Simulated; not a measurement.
Q: Coulomb parameter of the 4d shell of the molybdenum ion Mo3+ in the model configuration [Kr] 4d2 5s1, as a second difference U = [E(n + 0.25) + E(n - 0.25) - 2 E(n)] / (0.25)^2 with all orbitals relaxed. "Bare": the charge of the atom changes with n. "Screened": the 5s shell takes up the change at fixed total charge, which measures U(4d,4d) + U(5s,5s) - 2 U(4d,5s). All-electron calculation, scalar-relativistic Kohn-Sham, r2SCAN, spin-unpolarised, spherical densities, finite nucleus; meta-GGA in the generalised Kohn-Sham scheme; Fermi nuclear charge, rms radius 4.4091 fm. Program: a radial shooting solver on a logarithmic mesh with Libxc functionals. Estimate both.

A: U(bare) = 13.038 eV, U(screened by 5s) = 1.052 eV, against the Slater integral F0(4d,4d) = 15.800 eV with frozen orbitals.

Timing: 5 timed runs behind this needed 0.12 to 0.19 s of wall time each (median 0.15 s), on one thread (processor not recorded).
